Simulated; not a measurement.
Results of a calculation; reference values are marked as such.
Ionisation of neutral radium, [Rn] 7s2, to Ra+, [Rn] 7s1, under several functionals. Dirac Kohn-Sham, spin-unpolarised, spherical densities, finite nucleus; a radial shooting solver on a logarithmic mesh with Libxc functionals.

functional	E(Ra) (hartree)	Exc (hartree)	IE (eV)	-e(HOMO) (eV)	<r> HOMO (bohr)	IE error (eV)
exchange-only B88	-25035.1563	-437.9256	4.866	2.699	4.874	-0.412
Wu-Cohen GGA	-25037.2154	-440.0087	5.444	3.304	4.705	+0.166
RPBE	-25039.3709	-442.1774	5.345	3.222	4.789	+0.067
PBEsol	-25032.3792	-435.1240	5.465	3.304	4.720	+0.187
LDA (Slater exchange, Perdew-Wang correlation)	-25025.8812	-428.5772	5.632	3.416	4.689	+0.353
LDA (Slater exchange, Perdew-Zunger correlation)	-25025.8931	-428.5896	5.636	3.420	4.687	+0.358

NIST Atomic Spectra Database: 5.278 eV (measured). Closest: RPBE. The Delta-SCF values span 0.77 eV, the total energies 13.49 hartree. The highest occupied level is 7s1/2. Spin polarisation and multiplet splitting are left out, so open shells lie too high by an amount that depends on their filling.

Beside tabulated values, note that spin-unpolarised runs miss the spin-polarisation part of the exchange energy of open shells.

Cost: 12 timed runs behind this took 0.22 to 0.23 s of wall time each (median 0.22 s), on one thread (processor not recorded).
